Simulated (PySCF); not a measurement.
C₄H₄BN, SMILES C(#C)B1CN=C1. Geometry: PBE-D3(BJ)/def2-SVP. This is a generated structure with no PubChem entry under its InChIKey; it may be hypothetical.

Task: Give the equilibrium geometry at PBE-D3(BJ)/def2-SVP (PySCF confirms it by a frequency run) as bond lengths and angles. (An estimate is asked for; the answer gives what the named calculation found.)

Result: 
Atoms: C1 C2 B3 C4 N5 C6 H7 H8 H9 H10. Bond lengths (Å): C1–C2 1.231, C1–H7 1.082, C2–B3 1.516, B3–C4 1.543, B3–C6 1.593, C4–N5 1.316, C4–H8 1.105, N5–C6 1.513, C6–H9 1.104, C6–H10 1.108. Bond angles (°): C2–C1–H7 179.9, C1–C2–B3 177.3, C2–B3–C4 130.9, C2–B3–C6 131.8, C4–B3–C6 86.8, B3–C4–N5 86.5, B3–C4–H8 146.0, N5–C4–H8 123.0, C4–N5–C6 99.0, B3–C6–N5 78.5, B3–C6–H9 117.4, B3–C6–H10 121.8, N5–C6–H9 109.3, N5–C6–H10 114.5, H9–C6–H10 110.7.
